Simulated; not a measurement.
`C[N](C)[Ge]([F])([F])[F]` + CH₃OH → `C[O][Ge]([F])([F])[F]` + dimethylamine  (ligand exchange at a Ge–N bond)

Program: an electronic-structure code. Geometries: PBE0-D4/def2-TZVP. ΔE: electronic, gas phase. CCSD(T)/CBS adds triple-zeta CCSD(T) − MP2 to the extrapolated MP2 energy (def2 sets, frozen cores). This one scheme is used for every species. DFT in def2-TZVPP. For Ge outer-core shells are correlated without core-valence functions, which leaves a few kJ/mol of doubt a bond. Scalar relativity is left out up to krypton. Each species was taken in one conformer, which may not be the lowest.

CCSD(T)/CBS gives -1.7 kcal/mol.

(1) Another level gave -2.0 kcal/mol. Which?
A. HF/def2-TZVPP
B. LDA (SPW92)/def2-TZVPP
C. PBE-D4/def2-TZVPP
D. r2SCAN/def2-TZVPP

Largest T1 diagnostic among the species: 0.012.

## Answers

(1) C. PBE-D4 -2.0, r2SCAN -3.4, LDA (SPW92) -0.9, HF/def2-TZVPP -5.3 kcal/mol.

The D4 term adds +1.4 kcal/mol with B3LYP and +0.8 kcal/mol with PBE0; it sums over pairs of atoms, weighted by their polarisabilities, and B3LYP, whose exchange is more repulsive, gets the larger term. Leaving LDA and LC-ωPBE aside and taking each functional with its dispersion term where it has one, the values, not all of them listed here, spread over 2.4 kcal/mol, from B97M-V to PBE0-D4. LDA lies +2.0 kcal/mol from PBE without D4.

B3LYP here is the variant with VWN-RPA as its local correlation; programs differ in this.

CCSD(T)/CBS has its own doubt, a few kJ/mol and more with outer-core shells, so smaller differences from it don't rank the levels.

Wall-clock times of runs on species here (6 to 13 atoms): PBE0-D4/def2-TZVPP single point (4 runs), 1.2 to 24 s each on 2 threads, plus one NVIDIA H100 GPU for one of the runs; PBE0-D4/def2-TZVP vibrational analysis (3 runs), 29 s to 2.4 min each on 2 threads, plus one NVIDIA H100 GPU for one of the runs. The processor was AMD EPYC 7R13 (where recorded). Some hosts and some GPUs were shared, so the times are rough. The program was a development build.
